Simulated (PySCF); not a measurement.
How ionic is MRb along the halogens?

PBE0 in PySCF with def2-SVP on every atom (core potentials on Rb, I, At), for the lowest determinant that a PBE0 search found; no spin–orbit coupling. A negative dipole means M(+)Rb(−).

```json
{"M": "F", "state (unpaired electrons)": "singlet (closed shell)", "Re (Å)": "2.300", "μ (D)": "8.42"}
{"M": "Cl", "state (unpaired electrons)": "singlet (closed shell)", "Re (Å)": "2.815", "μ (D)": "10.34"}
{"M": "Br", "state (unpaired electrons)": "singlet (closed shell)", "Re (Å)": "2.990", "μ (D)": "10.99"}
{"M": "I", "state (unpaired electrons)": "singlet (closed shell)", "Re (Å)": "3.229", "μ (D)": "11.82"}
{"M": "At", "state (unpaired electrons)": "singlet (closed shell)", "Re (Å)": "3.315", "μ (D)": "11.73"}
```

Q: Give the ionic character |μ|/(e·Re) of each, with 1 e·Å = 4.803 D, and the positive end.

A: RbF 76 % (Rb positive), RbCl 76 % (Rb positive), RbBr 77 % (Rb positive), RbI 76 % (Rb positive), RbAt 74 % (Rb positive). Lone pairs and polarisation enter μ too, so this number is only a rough measure of charge transfer.

These are scalar-relativistic numbers at best; spin–orbit coupling would shift them, the dissociation energy most.
